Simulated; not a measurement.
All-electron atom: I XXIV in [Ar] 3d10 4s2. Method: Dirac Kohn-Sham, PBE, spin-unpolarised, spherical densities, finite nucleus; Fermi nuclear charge, rms radius 4.75 fm; computed with a radial shooting solver on a logarithmic mesh with Libxc functionals.

Unscreened Slater integrals over Kohn-Sham orbitals (hartree). Large and small components are both included.

F0(4s1/2,4s1/2): 1.3792
F0(4s1/2,3d5/2): 1.7344
G2(4s1/2,3d5/2): 0.16238
F0(4s1/2,3d3/2): 1.7379
G2(4s1/2,3d3/2): 0.16111
F0(4s1/2,3p3/2): 1.7084
G1(4s1/2,3p3/2): 0.16796
F0(3d5/2,3d5/2): 3.2113
F2(3d5/2,3d5/2): 1.6228
F4(3d5/2,3d5/2): 1.0406
F0(3d5/2,3d3/2): 3.2307
F2(3d5/2,3d3/2): 1.6296
G2(3d5/2,3d3/2): 1.6173
G4(3d5/2,3d3/2): 1.0369
F0(3d5/2,3p3/2): 3.0194
F2(3d5/2,3p3/2): 1.4568
G1(3d5/2,3p3/2): 1.6232
G3(3d5/2,3p3/2): 1.0596
F0(3d3/2,3d3/2): 3.2506
F2(3d3/2,3d3/2): 1.6369
F0(3d3/2,3p3/2): 3.0349
F2(3d3/2,3p3/2): 1.4562
G1(3d3/2,3p3/2): 1.6118
G3(3d3/2,3p3/2): 1.0523
F0(3p3/2,3p3/2): 2.9040
F2(3p3/2,3p3/2): 1.4617

Run time: the calculation behind this needed 0.08 s (wall time) on one thread (processor not recorded).
